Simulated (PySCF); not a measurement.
Molecule: `c1c(C=O)ccs1`, C5H4OS.

Geometry:
| atom | x (Å) | y (Å) | z (Å) |
| --- | --- | --- | --- |
| O1 | -2.674 | 0.504 | 0.600 |
| C2 | -1.844 | -0.295 | 0.242 |
| C3 | -0.414 | 0.004 | 0.072 |
| C4 | 0.576 | -0.940 | -0.340 |
| C5 | 1.825 | -0.388 | -0.411 |
| S6 | 1.799 | 1.278 | 0.024 |
| C7 | 0.121 | 1.255 | 0.304 |
| H8 | -2.127 | -1.354 | 0.008 |
| H9 | 0.361 | -1.984 | -0.573 |
| H10 | 2.761 | -0.867 | -0.693 |
| H11 | -0.425 | 2.141 | 0.626 |

Geometry PBE0-D3(BJ)/def2-SVP throughout; GIAO in PySCF, gas phase, one conformer, non-relativistic; equivalent atoms averaged; functional PBE0.

For orientation, cc-pVTZ gives these absolute shieldings σ: C2 2.8, C7 48.9, C5 55.0, C3 41.2, C4 54.5, S6 278.6, H8 21.18, H10 23.89, H9 23.76 ppm.

A run gave: C2 15.4, C7 60.2, C5 66.7, C3 54.3, C4 69.4, S6 320.8, H8 21.05, H10 23.88, H9 23.77 ppm (absolute shieldings σ).

**Question.** Which basis set was used in that run?
A. 6-31G
B. STO-3G
C. aug-cc-pVDZ
D. def2-SVP
E. cc-pVDZ

**Answer.** C. H8 tells them apart best: aug-cc-pVDZ gives 21.05, cc-pVDZ gives 21.46, STO-3G gives 22.62, 6-31G gives 21.82, def2-SVP gives 21.66 ppm.

Wall time of the runs with 11 atoms in the input: PBE0/STO-3G NMR shielding, 3.4 s; PBE0/6-31G NMR shielding, 6.8 s; PBE0/def2-SVP NMR shielding, 7.5 s; PBE0/cc-pVDZ NMR shielding, 8.3 s; PBE0/aug-cc-pVDZ NMR shielding, 18 s; PBE0/cc-pVTZ NMR shielding, 27 s. They ran on one thread (processor not recorded). This isn't a like-for-like benchmark.
